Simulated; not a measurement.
Reactions of CH6AlNSi (`[SiH3][N]1[CH2][AlH]1`).

Gas-phase electronic energies from the program, PBE0-D4/def2-TZVP geometries. CBS: MP2 limit from def2 TZ/QZ plus the TZ coupled-cluster correction, frozen cores. This one scheme is used for every species. Functionals use def2-TZVPP. For Se outer-core shells are correlated without core-valence functions, which leaves a few kJ/mol of doubt a bond. Scalar relativity is left out up to krypton. Each species was taken in one conformer, which may not be the lowest.

```json
{"reaction": "`[SiH3][N]1[CH2][AlH]1` + `N[SiH2][SeH]` → `N[SiH2][Se][SiH3]` + `[CH2]1[NH][AlH]1`", "CCSD(T)/CBS(def2) (kcal/mol)": "?"}
{"reaction": "`[SiH3][N]1[CH2][AlH]1` + `ClC1=CB1` → `[SiH3]C1=C(Cl)B1` + `[CH2]1[NH][AlH]1`", "CCSD(T)/CBS(def2) (kcal/mol)": "12.2"}
{"reaction": "`[SiH3][N]1[CH2][AlH]1` + `BB(C)Cl` → `CB(Cl)B[SiH3]` + `[CH2]1[NH][AlH]1`", "CCSD(T)/CBS(def2) (kcal/mol)": "18.0"}
{"reaction": "`[SiH3][N]1[CH2][AlH]1` + `C=NC=N` → `C=N/C=N/[SiH3]` + `[CH2]1[NH][AlH]1`", "CCSD(T)/CBS(def2) (kcal/mol)": "?"}
{"reaction": "`[SiH3][N]1[CH2][AlH]1` + `O[Si]1(O)CO1` → `O[Si]1(O[SiH3])CO1` + `[CH2]1[NH][AlH]1`", "CCSD(T)/CBS(def2) (kcal/mol)": "-7.7"}
{"reaction": "`[SiH3][N]1[CH2][AlH]1` + `[F][AlH][SH]` → `[F][Al]([SiH3])[SH]` + `[CH2]1[NH][AlH]1`", "CCSD(T)/CBS(def2) (kcal/mol)": "14.6"}
```

Question: Fill in the missing values. (An estimate is asked.)

Answer: Computed: `[SiH3][N]1[CH2][AlH]1` + `N[SiH2][SeH]` → `N[SiH2][Se][SiH3]` + `[CH2]1[NH][AlH]1`: +0.6 kcal/mol; `[SiH3][N]1[CH2][AlH]1` + `C=NC=N` → `C=N/C=N/[SiH3]` + `[CH2]1[NH][AlH]1`: +7.8 kcal/mol.

Largest T1 diagnostic: 0.015, for `[CH2]1[NH][AlH]1`.

Wall-clock times of runs on species here (5 to 12 atoms): PBE0-D4/def2-TZVPP single point (14 runs), 1.1 to 11 s each on 2 to 4 threads, plus one NVIDIA H100 GPU for one of the runs; PBE0-D4/def2-TZVP vibrational analysis (10 runs), 23 s to 7.6 min each on 2 threads. They ran on various AMD EPYC, Arm Neoverse and Intel Xeon processors (where recorded). Some hosts and some GPUs were shared, so the times are rough. The program was a development build.
